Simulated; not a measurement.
Consider the ligand exchange at a Zn–O bond: `C#C[O][Zn][CH3]` + `C[Si](C)(C)O` → `[CH3][Zn][O][Si](C)(C)C` + `C#CO`.

Computed with an electronic-structure code on PBE0-D4/def2-TZVP structures; ΔE is electronic, products minus reactants. CBS: MP2 limit from def2 TZ/QZ plus the TZ coupled-cluster correction, frozen cores. This one scheme is used for every species. Functionals use def2-TZVPP. Scalar relativity is left out up to krypton. One conformer a species, not always the lowest.

```json
{"level": "r2SCANh", "ΔE (kcal/mol)": "4.4"}
{"level": "HF/def2-TZVPP", "ΔE (kcal/mol)": "5.3"}
{"level": "CCSD/def2-TZVPP", "ΔE (kcal/mol)": "3.1"}
{"level": "HF/def2-QZVPP", "ΔE (kcal/mol)": "5.2"}
```

Q: What does CCSD(T)/CBS give? (Estimate.)

A: the program gave: +2.7 kcal/mol. The listed levels differ from it by 1.7, 2.6, 0.4, 2.5 kcal/mol.

Largest T1 diagnostic among the species: 0.016.

In def2-TZVPP, CCSD(T) changes the Hartree–Fock value by −2.3 kcal/mol (the triples alone add −0.1 kcal/mol) and MP2 changes it by −2.3 kcal/mol. The D4 term adds −1.0 kcal/mol with B3LYP and −0.6 kcal/mol with PBE0; it sums over pairs of atoms, weighted by their polarisabilities, and B3LYP, whose exchange is more repulsive, gets the larger term. Leaving LDA and LC-ωPBE aside and taking each functional with its dispersion term where it has one, the values, not all of them listed here, spread over 1.0 kcal/mol, from CAM-B3LYP-D4 to r2SCAN0-D4. LDA lies −1.2 kcal/mol from PBE without D4.

B3LYP here is the variant with VWN-RPA as its local correlation; programs differ in this.

CCSD(T)/CBS has its own doubt, a few kJ/mol, so smaller differences from it don't rank the levels.

Wall-clock times of runs on species here (5 to 19 atoms): PBE0-D4/def2-TZVPP single point (4 runs), 0.45 to 9 s each on 2 to 4 threads, plus one NVIDIA H100 GPU for one of the runs; PBE0-D4/def2-TZVP vibrational analysis (3 runs), 10 s to 2 min each on 2 to 4 threads, plus one NVIDIA H100 GPU for 2 of the runs. They ran on AMD EPYC 7R13 or Arm Neoverse V2 (where recorded). Some hosts and some GPUs were shared, so the times are rough. The program was a development build.
